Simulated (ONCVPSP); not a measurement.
Building the ONCV potential for Ho (PBE, scalar-relativistic).

Ho, optimised norm-conserving Vanderbilt (ONCV), made with ONCVPSP 4.0.1 (PBE, scalar-relativistic). Core [Kr] 4d10, reference 4f10 5s2 5p6 5d1 6s2. Waves: 5s+6s: rc 2.30 bohr, ncon 4, nbas 8, qcut 4.1 1/bohr, 2 projectors; 5p: rc 1.85 bohr, ncon 3, nbas 6, qcut 8.1 1/bohr, 2 projectors, debl 3.6 Ha; 5d: rc 3.65 bohr, ncon 4, nbas 8, qcut 5.2 1/bohr, 2 projectors, debl 0.6 Ha; 4f: rc 0.90 bohr, ncon 3, nbas 7, qcut 21.8 1/bohr, 2 projectors, debl 1 Ha. Local part: polynomial inside 0.85 bohr (lpopt 5, dvloc0 3 Ha). Core correction: Teter function fitted to the true core (icmod 2), fcfact 0.55.

All-electron outer shells of the reference configuration (PBE, scalar-relativistic, ld1.x):

```json
{"shell": "4d", "level (eV)": "-166.33", "outermost node (bohr)": "0.25", "outermost maximum (bohr)": "0.52"}
{"shell": "5s", "level (eV)": "-54.41", "outermost node (bohr)": "0.61", "outermost maximum (bohr)": "1.13"}
{"shell": "5p", "level (eV)": "-29.13", "outermost node (bohr)": "0.66", "outermost maximum (bohr)": "1.28"}
{"shell": "4f", "level (eV)": "-9.36", "outermost node (bohr)": "–", "outermost maximum (bohr)": "0.52"}
{"shell": "6s", "level (eV)": "-4.34", "outermost node (bohr)": "1.52", "outermost maximum (bohr)": "3.26"}
{"shell": "5d", "level (eV)": "-2.20", "outermost node (bohr)": "0.74", "outermost maximum (bohr)": "1.91"}
```

(1) Estimate the cutoffs (Ha) at which the residual kinetic energy of the hardest occupied pseudo-wave falls to 1 and 0.1 mHa per electron.

(2) What does a ghost test show?

(3) Which valence shell sets the plane-wave cutoff?

## Answers

(1) 177 Ha and 196 Ha.

(2) Ghosts flagged at negative energy: s at -183.6 eV; GHOST(+) flagged for p at 89.2 eV, d at 94.9 eV. A true bound ghost makes a file unfit for plane-wave use.

(3) 4f: 177 Ha for 1 mHa per electron, against 21 Ha for 5p.

Its largest configuration-test error is -120 meV (4f11 5s2 5p6 5d0 6s0). 3 of 4 tests not solved or not reliable. Not counted: 4f11 5s2 5p6 5d0 6s2 (all-electron energy unsafe for a near-neutral lanthanide with less than one 5d electron, printed error -199 meV); 4f11 5s2 5p6 5d0 6s1 (all-electron energy unsafe for a near-neutral lanthanide with less than one 5d electron, printed error -162 meV).

Cost: the ONCVPSP run behind this took 7.3 s of wall time on one thread (processor not recorded).
